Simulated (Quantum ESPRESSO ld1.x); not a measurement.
The run below uses ld1.x (Quantum ESPRESSO 7.5).

```
 &input
    atom='Np',
    iswitch=1,
    rel=2,
    dft='SL1-NOC',
    config='[Rn] 5f4 6d1 7s1 7p0 6f0 7d0',
    rel_dist='energy',
    verbosity='high',
    lsmall=.true.,
    prefix='ld1',
    max_out_wfc=37,
    file_charge='ld1.rho',
 /
```

Command: `OMP_NUM_THREADS=1 ld1.x < ld1.in > ld1.out`

Output (excerpt):

```
     Program LD1 v.7.5 starts

     --------------------------- All-electron run ----------------------------

     dirac relativistic calculation

     atomic number is 93.00
     dft =SL1-NOC   lsd =0 sic =0 latt =0  beta=0.20 tr2=1.0E-14
     Exchange-correlation= SL1-NOC
                           (   2   0   0   0   0   0   0)
     mesh =2143 r(mesh) =  99.82319 a.u. xmin = -8.00 dx = 0.00800
     1 Ry =  13.60569312 eV, c = 137.03599908

     n l j   nl                  e(Ry)          e(Ha)          e(eV)
     Spin orbit split results
     1 0 0.5 1S 1( 2.00)   -8776.077858311   -4388.038929155-119404.6221637
     2 0 0.5 2S 1( 2.00)   -1652.266887788    -826.133443894 -22480.2362325
     2 1 0.5 2P 1( 2.00)   -1595.748407021    -797.874203511 -21711.2631274
     2 1 1.5 2P 1( 4.00)   -1295.807707468    -647.903853734 -17630.3620142
     3 0 0.5 3S 1( 2.00)    -420.911498798    -210.455749399  -5726.7926846
     3 1 0.5 3P 1( 2.00)    -394.896687027    -197.448343514  -5372.8431390
     3 1 1.5 3P 1( 4.00)    -325.356136033    -162.678068017  -4426.6957426
     4 0 0.5 4S 1( 2.00)    -109.313310646     -54.656655323  -1487.2833589
     4 1 0.5 4P 1( 2.00)     -97.448661857     -48.724330929  -1325.8565885
     4 1 1.5 4P 1( 4.00)     -79.104430121     -39.552215060  -1076.2706009
     3 2 1.5 3D 1( 4.00)    -284.019409087    -142.009704543  -3864.2809210
     3 2 2.5 3D 1( 6.00)    -269.937784257    -134.968892128  -3672.6906549
     5 0 0.5 5S 1( 2.00)     -25.182508916     -12.591254458   -342.6254884
     5 1 0.5 5P 1( 2.00)     -20.489643396     -10.244821698   -278.7758003
     5 1 1.5 5P 1( 4.00)     -16.032640503      -8.016320251   -218.1351866
     4 2 1.5 4D 1( 4.00)     -60.152120974     -30.076060487   -818.4112987
     4 2 2.5 4D 1( 6.00)     -56.766399458     -28.383199729   -772.3462107
     6 0 0.5 6S 1( 2.00)      -4.438197790      -2.219098895    -60.3847571
     5 2 1.5 5D 1( 4.00)      -9.119358227      -4.559679113   -124.0751895
     5 2 2.5 5D 1( 6.00)      -8.447646573      -4.223823287   -114.9360869
     4 3 2.5 4F 1( 6.00)     -31.739648453     -15.869824227   -431.8399167
     4 3 3.5 4F 1( 8.00)     -30.837173496     -15.418586748   -419.5611194
     6 1 0.5 6P 1( 2.00)      -3.044094550      -1.522047275    -41.4170163
     6 1 1.5 6P 1( 4.00)      -2.286735212      -1.143367606    -31.1126176
     5 3 2.5 5F 1( 4.00)      -1.158635488      -0.579317744    -15.7640389
     5 3 3.5 5F 1( 0.00)      -1.075921631      -0.537960816    -14.6386595
     6 2 1.5 6D 1( 1.00)      -0.751718417      -0.375859209    -10.2276501
     6 2 2.5 6D 1( 0.00)      -0.695714367      -0.347857183     -9.4656762
     7 0 0.5 7S 1( 1.00)      -0.782597873      -0.391298936    -10.6477865
     7 1 0.5 7P 1( 0.00)      -0.505645163      -0.252822582     -6.8796529
     7 1 1.5 7P 1( 0.00)      -0.415711497      -0.207855749     -5.6560431
     6 3 2.5 6F 1( 0.00)      -0.078759288      -0.039379644     -1.0715747
     6 3 3.5 6F 1( 0.00)      -0.078387888      -0.039193944     -1.0665215
     7 2 1.5 7D 1( 0.00)      -0.154372597      -0.077186298     -2.1003462
     7 2 2.5 7D 1( 0.00)      -0.147851695      -0.073925848     -2.0116248
     Averaged results
     1 0     1S 1( 2.00)   -8776.077858311   -4388.038929155-119404.6221637
     2 0     2S 1( 2.00)   -1652.266887788    -826.133443894 -22480.2362325
     2 1     2P 1( 6.00)   -1395.787940652    -697.893970326 -18990.6623853
     3 0     3S 1( 2.00)    -420.911498798    -210.455749399  -5726.7926846
     3 1     3P 1( 6.00)    -348.536319698    -174.268159849  -4742.0782080
     4 0     4S 1( 2.00)    -109.313310646     -54.656655323  -1487.2833589
     4 1     4P 1( 6.00)     -85.219174033     -42.609587017  -1159.4659301
     3 2     3D 1(10.00)    -275.570434189    -137.785217094  -3749.3267613
     5 0     5S 1( 2.00)     -25.182508916     -12.591254458   -342.6254884
     5 1     5P 1( 6.00)     -17.518308134      -8.759154067   -238.3487245
     4 2     4D 1(10.00)     -58.120688064     -29.060344032   -790.7722459
     6 0     6S 1( 2.00)      -4.438197790      -2.219098895    -60.3847571
     5 2     5D 1(10.00)      -8.716331235      -4.358165617   -118.5917279
     4 3     4F 1(14.00)     -31.223948478     -15.611974239   -424.8234611
     6 1     6P 1( 6.00)      -2.539188325      -1.269594162    -34.5474171
     5 3     5F 1( 4.00)      -1.111370427      -0.555685213    -15.1209650
     6 2     6D 1( 1.00)      -0.718115987      -0.359057993     -9.7704657
     7 0     7S 1( 1.00)      -0.782597873      -0.391298936    -10.6477865
     7 1     7P 1( 0.00)      -0.445689386      -0.222844693     -6.0639130
     6 3     6F 1( 0.00)      -0.078547059      -0.039273530     -1.0686872
     7 2     7D 1( 0.00)      -0.150460056      -0.075230028     -2.0471133

     final scf error:  5.8E-15 reached in  35 iterations

     Etot =  -58175.587710 Ry,  -29087.793855 Ha, -791519.193632 eV

     Ekin =   71843.175817 Ry,   35921.587908 Ha,  977476.203143 eV
     Encl = -150317.866617 Ry,  -75158.933309 Ha,-2045178.764096 eV
     Eh   =   21701.782848 Ry,   10850.891424 Ha,  295267.797651 eV
     Exc  =   -1402.679757 Ry,    -701.339879 Ha,  -19084.430330 eV
```

Run on one thread of a shared host, so times are rough (Intel(R) Xeon(R) Processor @ 2.60GHz): 1 s of CPU time, 1.1 s wall, 35 iterations on 2143 mesh points.
